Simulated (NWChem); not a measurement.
System: GaH₃SF₂; SMILES of its parts S.[F][GaH][F]

NWChem input:

```
start job
memory heap 200 mb stack 900 mb global 1100 mb
geometry units angstroms noautoz
  Ga     0.004457     0.647150    -0.330900
  H     -0.006693     1.049340    -1.824623
  F      1.460520     0.757081     0.665744
  F     -1.434619     0.762792     0.689333
  S      0.002822    -1.928347    -0.050882
  H      0.994666    -1.704676     0.843592
  H     -0.971321    -1.702523     0.862296
end
basis spherical
  * library def2-tzvp
end
dft
  xc b3lyp
  iterations 150
  mulliken
end
task dft energy
```

Output (shortened):

```
             Northwest Computational Chemistry Package (NWChem) 7.3.0
             --------------------------------------------------------

 CS  symmetry detected

                             Geometry "geometry" -> ""
                             -------------------------

 Output coordinates in angstroms (scale by  1.889725989 to convert to a.u.)

  No.       Tag          Charge          X              Y              Z
 ---- ---------------- ---------- -------------- -------------- --------------
    1 Ga                  31.0000    -0.35875111     0.63212967     0.00000000
    2 H                    1.0000    -1.86046635     1.00353325     0.00000000
    3 F                    9.0000     0.64719189     0.76562045     1.44761986
    4 F                    9.0000     0.64719189     0.76562045    -1.44761986
    5 S                   16.0000    -0.02587881    -1.93707111     0.00000000
    6 H                    1.0000     0.87317888    -1.69379172     0.98303759
    7 H                    1.0000     0.87317888    -1.69379172    -0.98303759

 Effective nuclear repulsion energy (a.u.)     379.2805346594

      Symmetry information
      --------------------

 Group name             Cs
 Group number              2
 Group order               2
 No. of unique centers     5

                                 NWChem DFT Module
                                 -----------------

 Summary of "ao basis" -> "ao basis" (spherical)
 ------------------------------------------------------------------------------
       Tag                 Description            Shells   Functions and Types
 ---------------- ------------------------------  ------  ---------------------
 Ga                        def2-tzvp                16       48   6s5p4d1f
 H                         def2-tzvp                 4        6   3s1p
 F                         def2-tzvp                11       31   5s3p2d1f
 S                         def2-tzvp                13       37   5s5p2d1f

      Symmetry analysis of basis
      --------------------------

        a'         99
        a"         66

            General Information
            -------------------
          SCF calculation type: DFT
          Wavefunction type:  closed shell.
          No. of atoms     :     7
          No. of electrons :    68
           Alpha electrons :    34
            Beta electrons :    34
          Charge           :     0
          Spin multiplicity:     1
          Use of symmetry is: on ; symmetry adaption is: on
          Maximum number of iterations: 150
          AO basis - number of functions:   165
                     number of shells:    63
          Convergence on energy requested:  1.00D-06
          Convergence on density requested:  1.00D-05
          Convergence on gradient requested:  5.00D-04

              XC Information
              --------------
                         B3LYP Method XC Potential
                     Hartree-Fock (Exact) Exchange  0.200
                        Slater Exchange Functional  0.800 local
                    Becke 1988 Exchange Functional  0.720 non-local
              Lee-Yang-Parr Correlation Functional  0.810
                  VWN I RPA Correlation Functional  0.190 local

             Grid Information
             ----------------
          Grid used for XC integration:  medium
          Radial quadrature: Mura-Knowles
          Angular quadrature: Lebedev.
          Tag              B.-S. Rad. Rad. Pts. Rad. Cut. Ang. Pts.
          ---              ---------- --------- --------- ---------
          Ga                  1.30      112          10.0       590
          H                   0.35       45          11.0       434
          F                   0.50       49          10.0       434
          S                   1.00       88          10.0       590
          Grid pruning is: on
          Number of quadrature shells:   339
          Spatial weights used:  Erf1

      Superposition of Atomic Density Guess
      -------------------------------------

 Sum of atomic energies:       -2521.03976996

      Non-variational initial energy
      ------------------------------

 Total energy =   -2521.425227
 1-e energy   =   -4271.148392
 2-e energy   =    1370.442631
 HOMO         =      -0.351268
 LUMO         =       0.015821

      Symmetry analysis of molecular orbitals - initial
      -------------------------------------------------

  Numbering of irreducible representations:

     1 a'          2 a"

  Orbital symmetries:

     1 a'          2 a'          3 a'          4 a'          5 a"
     6 a'          7 a'          8 a"          9 a'         10 a"
    11 a'         12 a'         13 a'         14 a'         15 a"
    16 a'         17 a'         18 a"         19 a'         20 a'
    21 a"         22 a'         23 a"         24 a'         25 a'
    26 a"         27 a'         28 a'         29 a"         30 a"
    31 a"         32 a'         33 a'         34 a'         35 a'
    36 a"         37 a'         38 a'         39 a"         40 a'
    41 a'         42 a'         43 a"         44 a'

     ---------------------------------------------
      Total Density - Mulliken Population Analysis
     ---------------------------------------------

    Atom       Charge   Shell Charges
 -----------   ------   -------------------------------------------------------
    1 Ga  31    29.92   2.00  2.00  1.17  0.80  0.66  0.38  5.98  4.44  1.56  0.56  0.16  8.89  1.14  0.04  0.08  0.06
    2 H    1     1.04   0.20  0.51  0.33  0.01
    3 F    9     9.67   0.77  1.20  0.62  1.02  0.32  2.41  2.38  0.95  0.00  0.00  0.00
    4 F    9     9.67   0.77  1.20  0.62  1.02  0.32  2.41  2.38  0.95  0.00  0.00  0.00
    5 S   16    16.25   2.01  0.49  1.48  1.06  0.78  4.18  1.69  0.87  2.39  1.24  0.02  0.04  0.00
    6 H    1     0.72   0.19  0.39  0.12  0.02
    7 H    1     0.72   0.19  0.39  0.12  0.02

[...]
```

Level: B3LYP/def2-TZVP. Geometry: optimised at PBE0/def2-SVP. B3LYP is NWChem's, with the RPA form of VWN correlation.
